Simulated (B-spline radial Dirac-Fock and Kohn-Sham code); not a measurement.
Relativistic shifts of the levels of At²⁷⁺

System: astatine as At²⁷⁺, [Kr] 4d10 4f12.

Both columns are ΔSCF binding energies of the configuration average from a B-spline atomic structure program: non-relativistic Hartree-Fock with a point nucleus, and Dirac-Fock with a finite nucleus and the Coulomb interaction alone, averaged over the two j levels with weights 2j+1.

| shell | Hartree-Fock (eV) | Dirac-Fock (eV) | shift (eV) | shift (%) |
| --- | --- | --- | --- | --- |
| 1s | 86498.7 | 97101.8 | +10603.04 | +12.26 |
| 2s | 15480.9 | 18372.5 | +2891.63 | +18.68 |
| 2p | 14936.1 | 15929.7 | +993.60 | +6.65 |
| 3s | 4383.4 | 5127.1 | +743.69 | +16.97 |
| 3p | 4122.8 | 4413.3 | +290.49 | +7.05 |
| 3d | 3642.7 | 3629.8 | -12.86 | -0.35 |
| 4s | 1593.6 | 1802.6 | +208.97 | +13.11 |
| 4p | 1475.4 | 1558.6 | +83.17 | +5.64 |
| 4d | 1258.0 | 1260.5 | +2.52 | +0.20 |
| 4f | 965.5 | 950.8 | -14.71 | -1.52 |

Relativity binds 1s, 2s, 2p, 3s, 3p, 4s, 4p, 4d more strongly, among those listed most of all 2s in relative terms, and 3d, 4f more weakly, because the contracted s and p shells screen the nucleus better.

Values without a named source are computed, but for edge energies of neutral atoms, which are taken from tables.
